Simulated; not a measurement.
System: BiI₂, charge 1, singlet. BiI2+ (SMILES [I][Bi+][I]).
B3LYP-D3(BJ)/def2-TZVP minimum from the program:
```xyz
3

Bi     0.8074     0.4262     0.2811
I     -0.9869     1.2468    -1.5976
I     -0.2775    -1.9142     1.1574
```
Charge +1, spin multiplicity 1.

Total energies in def2-TZVPP, 18 correlated electrons, 27 frozen orbitals. Radicals and triplets start from unrestricted determinants; spin-orbit coupling is neglected. Correlated methods leave the cores frozen (noble-gas shells, and filled d and f shells in the p block). Past Kr the def2 sets carry scalar-relativistic core potentials. Spin-orbit terms, left out, reach several kcal/mol for Br and I, and more for heavier atoms. The T1 diagnostic of BiI2+ ([I][Bi+][I], singlet) is 0.027 in the CCSD(T) run and 0.031 in the CCSDT(Q) run. The spin of BiI2+ ([I][Bi+][I], singlet) was assumed, and the state is the lowest solution found for it.

| method | program | energy (Eh) | minus CCSDT(Q) (mEh) |
|---|---|---|---|
| HF | unnamed code | -806.70216 | 413.93 |
| MP2 | unnamed code | -807.06090 | 55.19 |
| CCSD | unnamed code | -807.09106 | 25.03 |
| CCSD(T) | unnamed code | -807.11273 | 3.36 |
| CCSDT(Q) | unnamed code | -807.11609 | 0.00 |

Rough core times of the program's runs on a shared machine: CCSD(T) 20 s, CCSDT(Q) 30 min.
